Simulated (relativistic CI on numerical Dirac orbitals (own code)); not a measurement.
## Hyperfine structure of Th LVII, mass number 229

Method of calculation: Dirac-Coulomb-Breit CI, KLI orbitals optimised for each configuration, model QED, unscaled Slater integrals (own radial code, finite nucleus).

CI space (outside the closed core [Ar] 3d10): 4s²4p⁴, 4s4p⁵, 4s²4p³4d, 4p⁶, 4s²4p³4f, 4s4p⁴4d, 4s4p⁴4f, 4s²4p²4d4f, 4p⁵4d, 4s4p³4d², 4p⁵4f, 4p⁴4d², 4p³4d³, 4p³4d²4f. Double excitations out of closed p, d and f shells are left out; levels of such configurations are missing from the list, as are those of other unlisted configurations, and high levels can miss mixing partners.

Nuclear spin I = 5/2, μ = 0.46 μN, Q = 3.11 b (tables of Stone and Pyykkö). The electronic factors are computed for point nuclear moments, without core polarisation or the Bohr-Weisskopf and QED corrections.

| Level | E (10³ cm⁻¹) | A (GHz) | B (GHz) |
| --- | --- | --- | --- |
| 4s²4p⁴ ³P2 | 0.0 | 23.87 | 54.1 |
| 4s²4p³4d ³F°4 | 2164.9 | 11.72 | 943 |
| 4s²4p⁴ ³P1 | 2170.2 | -47.32 | -430 |
| 4s²4p⁴ ¹D2 | 2217.6 | 95.67 | -914 |
| 4s4p⁵ ³P°2 | 3346.1 | 228.9 | -835 |
| 4s4p⁵ ¹P°1 | 3485.4 | -171.7 | -330 |

Levels with J = 0, under 50 % of one LS term, or S terms without an open s electron are left out. Small factors come from cancelling terms and can be off by tens of per cent or more.

At this charge energies of transitions that change n are usually good to better than 1 %, and those within a shell (Δn = 0) to a few per cent.

Q: Give the hyperfine levels of 4s²4p³4d ³F°4 relative to its centre of gravity.

A: With K = F(F + 1) − I(I + 1) − J(J + 1), E = AK/2 + B[¾K(K + 1) − I(I + 1)J(J + 1)]/[2I(2I − 1)J(2J − 1)]: F = 3/2: 316.3, F = 5/2: 67.91, F = 7/2: -173.8, F = 9/2: -302.9, F = 11/2: -182.8, F = 13/2: 352.9 GHz.

LS names give the leading component of a level, which can be under half, so a name can repeat, a term be missing and a line seem to break the LS rules.

The calculation behind this took 2.4 s of wall time on one thread of Arm Neoverse V2. The host was shared, so the time is rough.
